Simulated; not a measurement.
Consider the formal loss of a carbene: `C[SiH]([SiH3])BN` → `NB[SiH2][SiH3]` + `[CH2]` (triplet).

Program: an electronic-structure code. Geometries: PBE0-D4/def2-TZVP. ΔE: electronic, gas phase. CBS: MP2 limit from def2 TZ/QZ plus the TZ coupled-cluster correction, frozen cores. This one scheme is used for every species. Functionals use def2-TZVPP. B3LYP here is the variant with VWN-RPA as its local correlation; programs differ in this. Triplets are unrestricted, without spin–orbit coupling. One conformer a species, not always the lowest.

| level | ΔE (kJ/mol) | difference from CCSD(T)/CBS |
| --- | --- | --- |
| PBE-D4 | 476.8 | 6.4 |
| r2SCAN-D4 | 449.2 | -21.2 |
| PBE0-D4 | 468.3 | -2.1 |
| B3LYP-D4 | 462.6 | -7.8 |
| ωB97X-V | 478.9 | 8.5 |
| ωB97M-V | 473.4 | 3.0 |
| B2PLYP | 459.3 | -11.1 |
| PBE | 469.3 | -1.1 |
| r2SCAN | 446.9 | -23.5 |
| PBE0 | 461.6 | -8.8 |
| B3LYP | 450.7 | -19.7 |
| HF/def2-TZVPP | 316.8 | -153.6 |
| MP2/def2-TZVPP | 473.3 | 2.9 |
| SCS-MP2/def2-TZVPP | 471.0 | 0.6 |
| CCSD/def2-TZVPP | 445.9 | -24.5 |
| CCSD(T)/def2-TZVPP | 457.8 | -12.6 |
| HF/def2-QZVPP | 317.0 | -153.4 |
| MP2/def2-QZVPP | 480.6 | 10.2 |
| SCS-MP2/def2-QZVPP | 479.6 | 9.2 |
| HF/CBS(def2) | 317.0 | -153.4 |
| MP2/CBS(def2) | 485.9 | 15.5 |
| CCSD/CBS(def2) | 458.5 | -11.9 |
| CCSD(T)/CBS | 470.4 | 0 |

Largest T1 diagnostic among the species: 0.014.

In def2-TZVPP, CCSD(T) changes the Hartree–Fock value by +141.0 kJ/mol (the triples alone add +11.8 kJ/mol) and MP2 changes it by +156.5 kJ/mol. The D4 term adds +11.9 kJ/mol with B3LYP and +6.7 kJ/mol with PBE0; it sums over pairs of atoms, weighted by their polarisabilities, and B3LYP, whose exchange is more repulsive, gets the larger term. From PBE to PBE0 (25 % exact exchange), in def2-TZVPP and without D4, ΔE moves by −7.7 kJ/mol.

CCSD(T)/CBS has its own doubt, a few kJ/mol and more with outer-core shells, so smaller differences from it don't rank the levels.

Wall-clock times of runs on species here (3 to 15 atoms): B97M-V/def2-TZVPP single point, 1.1 s on 2 threads; PBE0-D4/def2-TZVP vibrational analysis, 1.9 s on 2 threads; r2SCAN-D4/def2-TZVPP single point (3 runs), 0.91 to 6 s each on 2 to 4 threads; wB97M-V/def2-TZVPP single point (3 runs), 1.6 to 16 s each on 2 to 4 threads; PBE0-D4/def2-TZVP relaxation (3 runs), 2.4 to 26 s each on 2 to 4 threads; CCSD(T)/def2-TZVPP single point (3 runs), 1 s to 16 min each on 2 to 4 threads. They ran on various AMD EPYC, Arm Neoverse and Intel Xeon processors. The hosts were shared with other jobs. The program was a development build.
